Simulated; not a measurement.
Task: These are the eigenvalues of the occupied orbitals of an atom or ion with whole-number occupations (eV). All-electron calculation, scalar-relativistic Kohn-Sham, SCAN, spin-polarised, spherical densities, finite nucleus; meta-GGA in the generalised Kohn-Sham scheme; Fermi nuclear charge, rms radius of each element as measured or else 0.836 A^(1/3) + 0.57 fm. Program: a radial shooting solver on a logarithmic mesh with Libxc functionals.

orbital  eigenvalue
1s up     -119301.5
1s down   -119301.4
2s up     -22558.44
2s down   -22558.35
2p up     -18703.72
2p down   -18703.59
3s up     -5844.565
3s down   -5844.327
3p up     -4772.811
3p down   -4772.543
3d up     -3853.221
3d down   -3852.959
4s up     -1617.879
4s down   -1617.642
4p up     -1266.405
4p down   -1266.186
4d up     -915.6721
4d down   -915.3778
4f up     -547.4390
4f down   -547.0161
5s up     -474.6228
5s down   -474.2559
5p up     -364.6257
5p down   -364.2820
5d up     -247.9952
5d down   -246.9571
6s up     -179.9057
6s down   -176.3295
6p up     -146.5817
5f up     -138.0983

Which element is it, and in what charge state? The configuration may be excited. Open shells, if any, are filled with parallel spins first.

Result: Z = 93, neptunium, charge +10: Np10+ in [Hg] 5f1 6p2. The list shows which subshells hold electrons but not how many an open one holds; the 1s level, -4384.2 hartree, gives Z - s = 93.6 by -(Z - s)^2/2, which with screening and relativity narrows Z to a few neighbours, and the depths of the outer levels then fix element, charge and occupations together.

Time and hardware: the calculation behind this took 0.32 s of wall time on one thread (processor not recorded).
